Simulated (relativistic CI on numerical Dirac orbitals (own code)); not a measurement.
# Level scheme of Rn LXXXIV

Computed by Dirac-Coulomb-Breit CI, KLI orbitals optimised for each configuration, QED by a radiative potential, unscaled Slater integrals (own radial code, finite nucleus).

Configurations in the expansion (outside the closed core 1s2): 2s, 2p, 3s, 3p, 3d, 4s, 4p, 4d, 4f, 5s, 5p, 5d, 5f, 5g. Levels of other configurations are missing.

The lowest level is 2s ²S1/2, with 100 % of that term; Hund's rules for 2s give ²S with J = 1/2, in agreement.

```tsv
No.	Configuration	Term	J	E (eV)	%	Next component (%)	Lifetime (s)
1	2s	²S	1/2	0.0	100		
2	2p	²P°	1/2	252.7	100		6.72e-11
3	2p	²P°	3/2	3273.5	100		2.49e-14
4	3s	²S	1/2	15901.0	100		1.47e-15
5	3p	²P°	1/2	15967.5	100		6.58e-16
6	3p	²P°	3/2	16870.0	100		1.12e-15
7	3d	²D	3/2	16881.7	100		2.70e-16
8	3d	²D	5/2	17120.3	100		3.12e-16
9	4s	²S	1/2	21306.6	100		2.23e-15
10	4p	²P°	1/2	21333.1	100		1.14e-15
11	4p	²P°	3/2	21710.1	100		1.78e-15
12	4d	²D	3/2	21715.2	100		6.15e-16
13	4d	²D	5/2	21816.7	100		7.20e-16
14	4f	²F°	5/2	21816.7	100		1.35e-15
15	4f	²F°	7/2	21865.3	100		1.42e-15
16	5s	²S	1/2	23747.9	100		3.61e-15
17	5p	²P°	1/2	23761.0	100		1.98e-15
18	5p	²P°	3/2	23952.1	100		2.94e-15
19	5d	²D	3/2	23954.7	100		1.17e-15
20	5d	²D	5/2	24006.7	100		1.38e-15
21	5f	²F°	5/2	24006.7	100		2.58e-15
22	5g	²G	7/2	24031.6	100		4.54e-15
23	5f	²F°	7/2	24031.7	100		2.71e-15
24	5g	²G	9/2	24046.4	100		4.63e-15
```

Energies count from the lowest computed level; ° marks odd parity; lifetimes are radiative, by E1, M1, E2, M2 decay to levels of this space only.

The mean weight of the leading LS term, summed over parents, in these 24 levels is 100 %, and that of the leading jj configuration (from the same eigenvectors) 100 %.

At this charge energies of transitions that change n are usually good to better than 1 %, and those within a shell (Δn = 0) to a few per cent.

Cost: the calculation behind this took 1.2 s of wall time on one thread (processor not recorded).
